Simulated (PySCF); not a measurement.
- geometry: PBE0-D3(BJ)/def2-SVP
- shielding tensors at PBE0/pcSseg-1 (GIAO)
- program: PySCF 2.14
- single conformer, non-relativistic, no solvent, averaged over atoms made equivalent by symmetry, fast rotation or ring inversion

Chemical shifts δ = σref − σ; $^{1}$H, $^{13}$C vs TMS, all at this level. Shifts are as computed. Against solution values, carbons near 30 ppm lie about +2 ppm off and those near 130 ppm about +5 ppm. Of 1211 compounds with measured shifts, 218 miss one by over three times the rms of a fit or turn the order of signals round; such compounds aren't used in these exercises.

**Question.** Order these molecules by the shift of their most deshielded carbon, lowest δ first.
A. CC(C)(C)c1ccccn1
B. CO[SiH2][SiH3]
C. C=CCC(C)C

**Answer.** B (56.6 ppm, methyl carbon bonded to O), C (148.7 ppm, alkene CH), A (174.8 ppm, substituted aromatic carbon next to a ring nitrogen).

**Question.** Order these molecules by the shift of their most shielded carbon-bound hydrogen, lowest δ first.
A. CC(C)(C)c1ccccn1
B. CO[SiH2][SiH3]
C. C=CCC(C)C

**Answer.** C (0.89 ppm, hydrogen on a methyl carbon), A (1.31 ppm, hydrogen on a methyl carbon), B (3.57 ppm, hydrogen on a methyl carbon bonded to O).

**Question.** How many $^{13}$C and $^{1}$H signals does each give (equivalence by symmetry and fast rotation, but not about amide C–N or C=N bonds)? `C/C=C\C(C)C`, `C=CCC(C)C`, `CO[SiH2][SiH3]`, `CC(C)(C)c1ccccn1`

**Answer.** C/C=C\C(C)C: 5 C, 5 H; C=CCC(C)C: 5 C, 6 H; CO[SiH2][SiH3]: 1 C, 3 H; CC(C)(C)c1ccccn1: 7 C, 5 H.

Time and hardware: 4 timed runs behind this (PBE0/pcSseg-1 NMR shielding; inputs of 12 to 23 atoms) took 11 to 50 s of wall time each, on one thread of Arm Neoverse V1 (where recorded). Some hosts were shared, so the times are rough.
